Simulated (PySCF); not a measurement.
Compound: C5H3N2O (doublet state).
Numbering: `[N:1]#[C:2][C@@H:3]1[CH:4][O:5][C@H:6]1[C:7]#[N:8]` (hydrogens: H9 on C3; H10 on C4; H11 on C6)

Theory: PySCF 2.14.0, UKS B3LYP, pcH-1 on C H N O, non-relativistic, mean-field spin-orbit, GIAO. Geometry: GFN2-xTB; no solvent, vibrations or thermal averaging. A GFN2-xTB geometry isn't a minimum of the functional, and hyperfine couplings can be far from their values at a DFT geometry. The SCF solution wasn't tested for stability.

**Question.** Predict the first-order ENDOR lines of N1, H9, H10 and H11 under fast tumbling at B = 342.6 mT (X band).

**Answer.** For S = 1/2 in fast tumbling each set of equivalent nuclei gives two lines, ν± = |νn ± a/2| to first order, with νn = g_N μN B/h and μN/h = 7.62259 MHz/T.

```csv
nuclei,isotope,g_N,νn (MHz),a_iso (MHz),lower line (MHz),upper line (MHz)
N1,14N,0.4038,1.05,0.65,0.73,1.38
H9,1H,5.5857,14.59,70.27,20.55,49.72
H10,1H,5.5857,14.59,-18.64,5.27,23.91
H11,1H,5.5857,14.59,7.82,10.68,18.50
```

**Question.** Which pairs are centred on the nuclear Larmor frequency, and which on half the coupling?

**Answer.** Centred on νn, since |a| < 2νn: N1, H10 and H11. Centred on |a|/2 and split by 2νn: H9.

Time: 67 s (grids of density and orbitals included); peak memory 0.84 GiB. Hardware: Intel Xeon at 2.70 GHz, one thread, on a shared host.
